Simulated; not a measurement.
A nudged elastic band was laid between two geometries of C4H11Ga + FH (18 atoms, charge 0, multiplicity 1).

Computed with RKS PBE/def2-SVP.

* movable images: 7
* climbing image: yes
* spring: 5.0 eV/Å²
* optimiser: quadratic models (default)
* start path: through a guess of the saddle point
* force threshold: 0.03 eV/Å
* iteration limit: 60
* end points: relaxed

First end point:

```xyz
18
Properties=species:S:1:pos:R:3
Ga -0.094 0.020 -0.021
C -0.191 0.438 1.976
H -1.206 0.301 2.402
H 0.542 -0.037 2.672
H 0.056 1.520 2.053
C 1.660 0.330 -0.917
H 1.733 -0.381 -1.768
H 1.611 1.339 -1.387
C 2.885 0.219 -0.001
H 3.840 0.402 -0.540
H 2.843 0.948 0.836
H 2.961 -0.790 0.457
C -1.834 -0.226 -0.939
H -2.481 -0.929 -0.374
H -2.369 0.747 -0.988
H -1.721 -0.602 -1.975
F 0.396 -2.098 0.948
H 0.296 -1.427 1.631
```

Last end point:

```xyz
18
Properties=species:S:1:pos:R:3
Ga 0.068 -0.727 -0.676
C -0.108 -0.116 2.562
H -1.116 0.036 2.990
H 0.646 -0.121 3.371
H 0.118 0.724 1.874
C 1.936 -0.216 -1.115
H 2.507 -1.166 -1.175
H 1.928 0.216 -2.139
C 2.601 0.757 -0.129
H 3.641 0.999 -0.435
H 2.055 1.721 -0.056
H 2.656 0.336 0.896
C -1.707 0.090 -0.937
H -2.438 -0.368 -0.242
H -1.689 1.188 -0.786
H -2.046 -0.107 -1.976
F -0.044 -2.387 0.012
H -0.080 -1.086 2.028
```

Problem. What changes between the two ends?

Solution. Bonds broken: Ga1–C2, F17–H18. Bonds formed: Ga1–F17, C2–H18. C4H11Ga + FH becomes C3H8FGa + CH4.

Problem. What energy profile does the band end with?

Solution. The run converged. The highest image is number 4 of 0 to 8, 2.5 kcal/mol above the first end and 30.2 kcal/mol above the last; the last end lies 27.7 kcal/mol below the first. A structure lower than the last end lies on the path between it and the top, so the climb from that side starts below the end, which may itself be a saddle point or a shallow side well. Neighbouring images differ by up to 1.3 eV, so the band resolves the path poorly. A vibrational analysis at the climbing image gives one clearly imaginary mode, 574i cm⁻¹: a first-order saddle point. The orbitals stay closed-shell, which can raise the energy where a bond breaks towards radicals; this wasn't checked here.

```json
{"image": "0", "path coordinate (Å)": "0.00", "energy (kcal/mol)": "0.0", "Ga1–C2 (Å)": "2.04", "F17–H18 (Å)": "0.96", "Ga1–F17 (Å)": "2.38"}
{"image": "1", "path coordinate (Å)": "0.26", "energy (kcal/mol)": "0.0", "Ga1–C2 (Å)": "2.05", "F17–H18 (Å)": "0.96", "Ga1–F17 (Å)": "2.37"}
{"image": "2", "path coordinate (Å)": "0.53", "energy (kcal/mol)": "0.2", "Ga1–C2 (Å)": "2.05", "F17–H18 (Å)": "0.97", "Ga1–F17 (Å)": "2.34"}
{"image": "3", "path coordinate (Å)": "0.79", "energy (kcal/mol)": "1.0", "Ga1–C2 (Å)": "2.09", "F17–H18 (Å)": "1.01", "Ga1–F17 (Å)": "2.24"}
{"image": "4", "path coordinate (Å)": "1.05", "energy (kcal/mol)": "2.5", "Ga1–C2 (Å)": "2.17", "F17–H18 (Å)": "1.12", "Ga1–F17 (Å)": "2.12"}
{"image": "5", "path coordinate (Å)": "2.51", "energy (kcal/mol)": "-28.1", "Ga1–C2 (Å)": "3.05", "F17–H18 (Å)": "2.26", "Ga1–F17 (Å)": "1.81"}
{"image": "6", "path coordinate (Å)": "3.96", "energy (kcal/mol)": "-28.3", "Ga1–C2 (Å)": "3.32", "F17–H18 (Å)": "2.36", "Ga1–F17 (Å)": "1.80"}
{"image": "7", "path coordinate (Å)": "5.41", "energy (kcal/mol)": "-27.9", "Ga1–C2 (Å)": "3.35", "F17–H18 (Å)": "2.37", "Ga1–F17 (Å)": "1.80"}
{"image": "8", "path coordinate (Å)": "6.87", "energy (kcal/mol)": "-27.7", "Ga1–C2 (Å)": "3.30", "F17–H18 (Å)": "2.40", "Ga1–F17 (Å)": "1.80"}
```

Problem. What is the geometry of the highest image?

Solution. 
```xyz
18
Properties=species:S:1:pos:R:3:forces:R:3
Ga -0.039 -0.189 -0.123 0.00 0.00 0.00
C -0.174 0.386 1.961 0.00 0.00 0.00
H -1.244 0.565 2.182 0.00 0.00 0.00
H 0.293 -0.001 2.896 0.00 0.00 0.00
H 0.333 1.364 1.813 0.00 0.00 0.00
C 1.720 0.245 -0.935 0.00 0.00 0.01
H 1.879 -0.495 -1.750 0.00 0.00 0.00
H 1.623 1.229 -1.446 0.00 0.00 0.00
C 2.902 0.244 0.041 0.00 0.00 -0.01
H 3.865 0.466 -0.467 0.00 0.00 0.00
H 2.779 1.003 0.842 0.00 0.00 0.00
H 3.016 -0.738 0.544 0.00 0.00 0.00
C -1.850 -0.315 -0.902 0.00 0.00 0.00
H -2.488 -0.975 -0.281 0.00 0.00 0.00
H -2.321 0.689 -0.932 0.00 0.00 0.00
H -1.828 -0.712 -1.936 0.00 0.00 0.00
F 0.316 -1.959 0.979 0.00 0.01 0.01
H 0.147 -1.035 1.581 0.00 0.00 -0.01
```

The run took 8.2 min on 4 threads of Arm Neoverse V2, on a shared host, peak memory 0.25 GiB.
